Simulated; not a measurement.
## Molecular dynamics of CO + H5NSi

The input (input.yaml):

```yaml
crystal:
  periodic: [false, false, false]
  atoms:
    - { symbol: C, position_ang: [-0.034092, -0.896578, -2.501846] }
    - { symbol: O, position_ang: [-0.674528, -0.05446, -2.969358] }
    - { symbol: Si, position_ang: [0.316624, 0.768156, 0.935584] }
    - { symbol: "N", position_ang: [-0.263037, -0.856549, 0.544021] }
    - { symbol: H, position_ang: [1.342963, 1.127393, -0.101458] }
    - { symbol: H, position_ang: [-0.825083, 1.747762, 0.888205] }
    - { symbol: H, position_ang: [0.965847, 0.909513, 2.292637] }
    - { symbol: H, position_ang: [-1.110018, -1.248818, 0.924926] }
    - { symbol: H, position_ang: [0.281425, -1.496319, -0.012809] }
basis:
  gaussian: { orbitals: "6-31G" }
hamiltonian:
  xc: b3lyp
  dispersion: d4
md:
  timestep: 2.5
  n_steps: 40
  ensemble: nve
  temperature: 300.0
  initial_velocities: maxwell_boltzmann
  seed: 100114
```

Launched with:

```bash
$ dft run input.yaml --threads 1 --pin off --max-ram 2048MiB --backend cpu --events-out ev --progress --plain --runs-dir out
```

It starts from a relaxed structure.

Output, in part (step lines, the closing report, with atoms numbered from 0):

```
md step     0: t =     0.00 fs  T =   300.0 K  F+E_penalty+E_count = -12530.26797451 eV  E_kin = 0.271446 eV  conserved = -12529.99652852 eV  (24 SCF iters)
[... lines left out ...]
Total energy: -12513.05218938 eV, -459.8461863083 hartree
Atom 0 at    -0.145088    -0.861251    -2.754981 Å, force     0.004167     0.010987     0.002131 eV/Å
Atom 1 at    -0.704423    -0.294839    -3.593623 Å, force     0.001353    -0.002825     0.010479 eV/Å
Atom 2 at     0.996727     1.890775     1.212980 Å, force     0.017038    -0.505620     0.408094 eV/Å
Atom 3 at     3.334880     6.169380    -0.813187 Å, force     3.210333    -1.793444    -0.476681 eV/Å
Atom 4 at     4.427200     5.559814    -0.976460 Å, force    -3.222710     1.785450     0.482688 eV/Å
Atom 5 at     0.685599     0.383779     0.843316 Å, force     0.016166     0.260208    -0.070735 eV/Å
Atom 6 at     1.167720     1.435216     2.734223 Å, force    -0.026346     0.245244    -0.355975 eV/Å
Atom 7 at   -74.459071   -61.956304    45.783572 Å, force     0.000106    -0.000011    -0.000092 eV/Å
Atom 8 at     1.685630   -69.898293   -20.337817 Å, force    -0.000107     0.000011     0.000091 eV/Å
Dipole moment:     0.258020    -0.242144     0.024221 e Å
```

The steps, from the saved trajectory:

```tsv
time (fs)	T (K)	potential energy less start (eV)	conserved less start (meV/atom)
0	300	0.000	0.00
2.5	201	0.200	12.31
5	168	0.315	21.68
7.5	296	0.087	9.21
10	242	0.504	50.20
12.5	393	0.980	118.22
15	431	0.945	118.20
17.5	359	0.420	52.56
20	330	0.350	41.90
22.5	321	0.741	84.45
25	519	0.427	69.44
27.5	476	1.591	194.46
30	1986	2.887	490.29
32.5	254	4.463	491.24
35	2639	2.027	460.37
37.5	35474	10.454	4697.80
40	176640	8.511	18674.17
42.5	175306	11.105	18828.29
45	174978	11.359	18823.54
47.5	176260	9.068	18697.82
50	202028	17.312	22204.31
52.5	304003	13.864	32073.33
55	304104	13.727	32068.31
57.5	304044	13.783	32068.51
60	303820	13.978	32067.73
62.5	303399	14.357	32067.51
65	302872	14.921	32077.17
67.5	302772	14.890	32063.61
70	302271	15.406	32070.56
72.5	301915	15.706	32068.12
75	301565	16.096	32076.30
77.5	301250	16.309	32068.24
80	300862	16.710	32073.76
82.5	300877	16.634	32066.95
85	300781	16.831	32079.17
87.5	300680	16.883	32074.78
90	300551	17.034	32078.48
92.5	300787	16.734	32069.03
95	300708	17.028	32093.77
97.5	300730	17.032	32096.32
100	300551	17.216	32098.81
```

All steps were run. The conserved energy changed by up to 32000 meV per atom, so the integration failed: the time step of 2.5 fs is too long for the fastest motions that this run met, and the later frames carry no physical meaning.

Parted: Si3–N4 1.77 → 5.28 Å, Si3–H5 1.50 → 5.48 Å, N4–H8 1.01 → 113.42 Å, N4–H9 1.01 → 78.55 Å. It ends as CO + H + H + H2Si + HN. Pairs count as bonded within 1.25 times the sum of covalent radii (0.12 Å more for H–H).

Last frame:

```xyz
9
Properties=species:S:1:pos:R:3
C -0.145 -0.861 -2.755
O -0.704 -0.295 -3.594
Si 0.997 1.891 1.213
N 3.335 6.169 -0.813
H 4.427 5.560 -0.977
H 0.686 0.384 0.843
H 1.168 1.435 2.734
H -74.459 -61.956 45.784
H 1.686 -69.898 -20.338
```

The run took 84 s on 1 thread of INTEL(R) XEON(R) PLATINUM 8581C CPU @ 2.10GHz (Emerald Rapids), on a shared host, peak memory 0.14 GiB.
